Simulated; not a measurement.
Caution: the restricted solution is unstable towards spin-unrestricted or complex orbitals, so a lower solution exists and this singlet may not be the ground state.  By single points with CAM-B3LYP-D3(BJ)/def2-SVP this is an excited spin state. Its broken-symmetry solution at this geometry lies 0.46 eV above the relaxed state of multiplicity 3.

Cartesian coordinates (Å):
```xyz
70

O     -1.0164    -1.0343     1.0334
C     -0.8606     0.9455    -0.9447
C      1.0087    -1.0571    -1.1229
C      1.0092     1.1219     1.0585
C     -1.8028    -1.8318    -0.0075
C     -1.7073    -0.0239    -1.7504
C     -1.8027     0.0059     1.8320
C     -1.7071     1.7503     0.0256
C     -0.0053    -1.8475    -1.8650
C     -0.0046    -1.8271     1.8254
C      0.0526     1.7869    -1.7852
C     -0.0050     1.8633     1.8494
C      1.7474    -1.7768    -0.0222
C      1.8015    -0.0008    -1.8398
C      1.7478     0.0204     1.7769
C      1.8017     1.8396     0.0026
C     -2.6249    -0.8766    -0.8553
C     -2.6247     0.8546     0.8776
C     -0.8735    -2.6800    -0.8795
C     -0.8788    -0.8951    -2.7039
C     -0.8733     0.8770     2.6809
C     -0.8785     2.7030     0.8977
C      0.8427    -2.6584     0.8647
C      0.8429    -0.8673     2.6576
C      0.8979     0.8880    -2.7093
C      0.8981     2.7100    -0.8854
C      2.6166    -0.8604     0.8594
C      2.6473     0.8831    -0.8824
C     -3.5308    -0.0050     0.0052
C     -0.0102    -3.5769    -0.0008
C     -0.0017     0.0054    -3.5867
C     -0.0100    -0.0027     3.5770
C     -0.0014     3.5866    -0.0019
C      3.5270     0.0036    -0.0039
H     -2.4574    -2.4901     0.6105
H     -2.3949     0.5925    -2.3921
H     -2.4572    -0.6127     2.4897
H     -2.3946     2.3927    -0.5901
H      0.4358    -2.6125    -2.5859
H     -0.6195    -2.4863     2.4841
H     -0.5772     2.4450    -2.4426
H      0.4359     2.5835     2.6151
H      2.4689    -2.5162    -0.4965
H      2.5464    -0.4840    -2.5459
H      2.4695     0.4935     2.5169
H      2.5468     2.5454     0.4860
H     -3.2387    -1.5398    -1.5035
H     -3.2384     1.5023     1.5414
H     -1.5786    -3.3046    -1.4744
H     -1.5704    -1.4895    -3.3439
H     -1.5782     1.4714     3.3061
H     -1.5701     3.3424     1.4928
H      1.4914    -3.2659     1.5349
H      1.4915    -1.5382     3.2644
H      1.5323     1.5327    -3.3573
H      1.5325     3.3586    -1.5296
H      3.2377    -1.5152     1.5134
H      3.2896     1.5258    -1.5246
H     -4.1619     0.6404    -0.6394
H     -4.2121    -0.6270     0.6267
H      0.6446    -4.2121    -0.6329
H     -0.6376    -4.2543     0.6203
H      0.6266    -0.6226    -4.2551
H     -0.6448     0.6338    -4.2401
H      0.6449     0.6288     4.2127
H     -0.6373    -0.6243     4.2538
H      0.6269     4.2544     0.6267
H     -0.6446     4.2406    -0.6297
H      4.1853     0.6285     0.6402
H      4.1851    -0.6400    -0.6294
```
Charge 0, spin multiplicity 1.

Problem. What fall of the energy when the singlet is solved spin-unrestricted, dipole moment, total energy, LUMO, HOMO, <S²> of the broken-symmetry singlet and HOMO–LUMO gap does CAM-B3LYP-D3(BJ)/def2-SVP // PBE-D3(BJ)/def2-SVP give?

Solution. 
```json
{
 "fall_of_the_energy_when_the_singlet_is_solved_spin_unrestricted": "0.733 eV",
 "dipole_moment": "7.08 D",
 "total_energy": "-36806.73 eV",
 "LUMO": "0.00 eV",
 "HOMO": "-3.08 eV",
 "<S²> of the broken-symmetry singlet": "0.944",
 "HOMO–LUMO gap": "3.08 eV"
}
```
